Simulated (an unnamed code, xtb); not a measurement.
Isomers of C3H8BN in order of energy

8 gas-phase structures of C3H8BN, from a drawn sample of its isomers (lower ones may exist). Each was relaxed with GFN2-xTB; where two conformers were screened, the lower at r2SCAN-D4/def2-SVP is listed:

A. `BN(C)C=C`, a singlet
B. `C=CCBN`, a singlet
C. `BN1C[C@@H]1C`, a singlet
D. `C=CB(C)N`, a singlet
E. `C=C(C)BN`, a singlet
F. `[BH3-][N+]#CCC`, a singlet
G. `NBC1CC1`, a singlet
H. `C[BH2-][N+]#CC`, a singlet

Which do you expect lowest at r2SCAN-D4/def2-SVP, and how would the others follow?

Calculated order at r2SCAN-D4/def2-SVP: D (0.000), E (0.358), B (0.474), G (0.534), A (1.138), C (1.608), H (1.690), F (1.928) eV.

Energies above the lowest of each column, in eV; the last columns are at PBE-D3(BJ)/def2-SVP geometries and were run for some of them only (a dash: not run or not comparable):

| structure | GFN2-xTB | HF/STO-3G | r2SCAN-D4/def2-SVP | PBE-D3(BJ)/def2-SVP | CCSD(T)/def2-SVP + ΔMP2/def2-TZVPP |
| --- | --- | --- | --- | --- | --- |
| D | 0.848 | 0.000 | 0.000 | 0.000 | 0.000 |
| E | 0.583 | 0.280 | 0.358 | 0.311 | 0.323 |
| B | 0.642 | 0.459 | 0.474 | 0.412 | 0.452 |
| G | 0.390 | 0.104 | 0.534 | 0.498 | 0.652 |
| A | 0.133 | 0.763 | 1.138 | – | – |
| C | 0.000 | 0.751 | 1.608 | – | – |
| H | 1.208 | 1.467 | 1.690 | – | – |
| F | 0.991 | 1.620 | 1.928 | – | – |

CCSD(T)/def2-SVP + ΔMP2/def2-TZVPP puts D lowest of those it was run on; GFN2-xTB picks C. Flexible structures stand in one conformer each, not always the lowest. Frequencies (PBE-D3(BJ)/def2-SVP) were run for B, D, E, G alone. ΔMP2 is the change of the MP2 energy from the smaller to the larger basis.

Over these structures GFN2-xTB departs from r2SCAN-D4/def2-SVP by 0.641 eV on average once a common shift is removed. The r2SCAN-D4/def2-SVP energy: about 2.4 s on a shared host (unnamed code).

Hardware used for the timed runs behind this: 2 threads of Intel Xeon at 2.7 GHz. The machines were shared with other jobs. The unnamed code was a development build.
